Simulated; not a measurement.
Ionisation of the berkelium ion Bk48+, [Kr] 4d10 4f3, to [Kr] 4d10 4f2 as the strength of local exchange is varied. All-electron calculation, scalar-relativistic Kohn-Sham, Slater X-alpha exchange (alpha = 2/3 is LDA exchange), no correlation, spin-unpolarised, spherical densities, finite nucleus; Fermi nuclear charge, rms radius 5.82 fm (estimated from 0.836 A^(1/3) + 0.57 fm). Program: a radial shooting solver on a logarithmic mesh with Libxc functionals.

| alpha | E(Bk48+) (hartree) | exchange (hartree) | IE (eV) | -e of the level emptied (eV) | <r> of it (bohr) |
|---|---|---|---|---|---|
| 0.561 | -30448.9506 | -340.2124 | 2491.9 | 2452.0 (4f) | 0.2787 |
| 0.61 | -30479.0013 | -370.2174 | 2500.1 | 2460.1 (4f) | 0.2783 |
| 0.667 | -30513.9880 | -405.1797 | 2509.6 | 2469.6 (4f) | 0.2777 |
| 0.743 | -30560.6869 | -451.8942 | 2522.3 | 2482.3 (4f) | 0.2770 |
| 0.768 | -30576.0608 | -467.2853 | 2526.4 | 2486.5 (4f) | 0.2768 |
| 0.79 | -30589.5950 | -480.8395 | 2530.1 | 2490.2 (4f) | 0.2766 |
| 0.797 | -30593.9024 | -485.1542 | 2531.3 | 2491.3 (4f) | 0.2766 |

NIST Atomic Spectra Database: 2490 +/- 120 eV (theoretical). The central value is not met in this range of alpha. Spin polarisation and multiplet splitting are left out, so open shells lie too high by an amount that depends on their filling. Spin-orbit splitting is averaged out at the scalar-relativistic level.

Beside tabulated values, note that spin-unpolarised runs miss the spin-polarisation part of the exchange energy of open shells, and scalar-relativistic runs lack spin-orbit coupling.

Cost: 14 timed runs behind this took 0.14 to 0.15 s of wall time each (median 0.14 s), on one thread (processor not recorded).
